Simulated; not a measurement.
Start from `C[N](C)[Ti]1234([F])([N](C)C)[C@H]5[C@@H]1[C@@H]2[C@@H]3[C@H]54` and change one atom or group to get `C[N](C)[Ti]1234([OH])([N](C)C)[C@H]5[C@@H]1[C@@H]2[C@@H]3[C@H]54`.

PBE0-D4/def2-TZVP geometries, multiplicity 1. Each molecule was computed in one conformer, which needn't be the lowest.

Scalar relativity is left out up to krypton.

| property | `C[N](C)[Ti]1234([F])([N](C)C)[C@H]5[C@@H]1[C@@H]2[C@@H]3[C@H]54` |
| --- | --- |
| LUMO energy (ωB97M-V/def2-TZVPP) / eV | 1.11 |
| HOMO–LUMO gap (ωB97M-V/def2-TZVPP) / eV | 9.16 |
| LUMO energy (B3LYP/def2-TZVPP) / eV | -1.27 |
| LUMO energy (PBE/def2-TZVPP) / eV | -2.02 |
| HOMO energy (B3LYP/def2-TZVPP) / eV | -5.70 |
| HOMO–LUMO gap (PBE0/def2-TZVPP) / eV | 4.88 |

Q: What does the change do to each property? (Best estimate.)

A: The calculation gave: 
```json
{"property": "LUMO energy (ωB97M-V/def2-TZVPP) / eV", "`C[N](C)[Ti]1234([OH])([N](C)C)[C@H]5[C@@H]1[C@@H]2[C@@H]3[C@H]54`": "1.21", "shift": "0.10"}
{"property": "HOMO–LUMO gap (ωB97M-V/def2-TZVPP) / eV", "`C[N](C)[Ti]1234([OH])([N](C)C)[C@H]5[C@@H]1[C@@H]2[C@@H]3[C@H]54`": "9.20", "shift": "0.04"}
{"property": "LUMO energy (B3LYP/def2-TZVPP) / eV", "`C[N](C)[Ti]1234([OH])([N](C)C)[C@H]5[C@@H]1[C@@H]2[C@@H]3[C@H]54`": "-1.09", "shift": "0.18"}
{"property": "LUMO energy (PBE/def2-TZVPP) / eV", "`C[N](C)[Ti]1234([OH])([N](C)C)[C@H]5[C@@H]1[C@@H]2[C@@H]3[C@H]54`": "-1.82", "shift": "0.20"}
{"property": "HOMO energy (B3LYP/def2-TZVPP) / eV", "`C[N](C)[Ti]1234([OH])([N](C)C)[C@H]5[C@@H]1[C@@H]2[C@@H]3[C@H]54`": "-5.62", "shift": "0.08"}
{"property": "HOMO–LUMO gap (PBE0/def2-TZVPP) / eV", "`C[N](C)[Ti]1234([OH])([N](C)C)[C@H]5[C@@H]1[C@@H]2[C@@H]3[C@H]54`": "4.98", "shift": "0.10"}
```

With PBE0 the HOMO rises by 0.08 eV and the LUMO rises by 0.17 eV, so the gap widens by about 0.09 eV. PBE moves the HOMO by 0.07 eV and ωB97M-V by 0.06 eV.

B3LYP here is the variant with VWN-RPA as its local correlation; programs differ in this.

Positive LUMOs are unbound, so they and the gaps depend on the basis.

Wall-clock times of runs on species here (30 to 31 atoms): PBE0-D4/def2-TZVPP single point (2 runs), 2.8 to 3.2 s each; B97M-V/def2-TZVPP single point (2 runs), 3.9 to 4.4 s each; wB97M-V/def2-TZVPP single point (2 runs), 6 to 6.5 s each; PBE0-D4/def2-TZVP relaxation (2 runs), 27 to 58 s each. They ran on one NVIDIA H100 GPU, with 10 to 11 threads of AMD EPYC 7R13. The hosts were shared, and the program was a development build.
